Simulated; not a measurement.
C2H9GaN, charge +1, triplet (typed; the unrestricted solution is spin-contaminated), at a GFN2-xTB geometry of the parent state (such geometries of metal compounds can be far from the true shape) (the spin is typed, not shown lowest); HF/def2-SV(P).

Input for the program:
Input:
```yaml
crystal:
  periodic: [false, false, false]
  atoms:
    - {symbol: Ga, position_ang: [0.01230320, 0.27085287, 0.07317890]}
    - {symbol: C, position_ang: [1.56217051, 0.91239822, -1.08138031]}
    - {symbol: H, position_ang: [2.48093940, 0.40995923, -0.76770611]}
    - {symbol: H, position_ang: [1.69143509, 1.99225895, -0.97680614]}
    - {symbol: H, position_ang: [1.35524775, 0.67334755, -2.12801519]}
    - {symbol: C, position_ang: [-1.51190352, 0.36240503, 1.42058717]}
    - {symbol: H, position_ang: [-2.42862361, -0.00827270, 0.95410195]}
    - {symbol: H, position_ang: [-1.66612628, 1.39262866, 1.75006911]}
    - {symbol: H, position_ang: [-1.26863868, -0.25754025, 2.28741157]}
    - {symbol: N, position_ang: [-0.07882585, -1.91227677, -0.51159490]}
    - {symbol: H, position_ang: [-0.77979814, -2.08684462, -1.23480529]}
    - {symbol: H, position_ang: [-0.32440056, -2.51666217, 0.27535179]}
    - {symbol: H, position_ang: [0.80874464, -2.25819564, -0.88222419]}
basis:
  gaussian:
    orbitals: def2-SV_P_.json
hamiltonian:
  xc: hf
total_charge: 1
magnetization: {spin_polarized: true, initial_magnetization: 2}
```
The basis file holds def2-SV(P) in the JSON format of the Basis Set Exchange.

It wrote (shortened):

```
Functional definition: HF
1035 factors; integrals over basis functions are off by at most 4.8e-4 eV
mean field evaluation 1: about -55992.5621 eV, gradient 3.2e1 eV
mean field evaluation 2: about -55992.5633 eV, gradient 3.2e1 eV
mean field evaluation 4: about -55998.0764 eV, gradient 3.0e0 eV
mean field evaluation 8: about -55998.2457 eV, gradient 3.0e-1 eV
mean field evaluation 16: about -55998.7625 eV, gradient 2.0e0 eV
mean field evaluation 32: about -55998.7740 eV, gradient 1.2e-1 eV
mean field evaluation 64: about -55998.2591 eV, gradient 2.5e-1 eV
mean field evaluation 96: about -55998.7376 eV, gradient 5.0e-1 eV
mean field evaluation 128: about -55998.8139 eV, gradient 4.0e-3 eV
mean field evaluation 160: about -55998.2558 eV, gradient 3.8e-3 eV
mean field -55998.82236855 eV, -2057.9187646790 hartree, gradient 2.7e-5 eV, S^2 2.120079; 4 other end points of the search recorded, 0 dependent functions left out
reference -55998.82236855 eV, -2057.9187646790 hartree; 30, 28 occupied and 62, 64 virtual orbitals, 1035 factors
Total energy: -55998.82236855 eV, -2057.9187646790 hartree
```
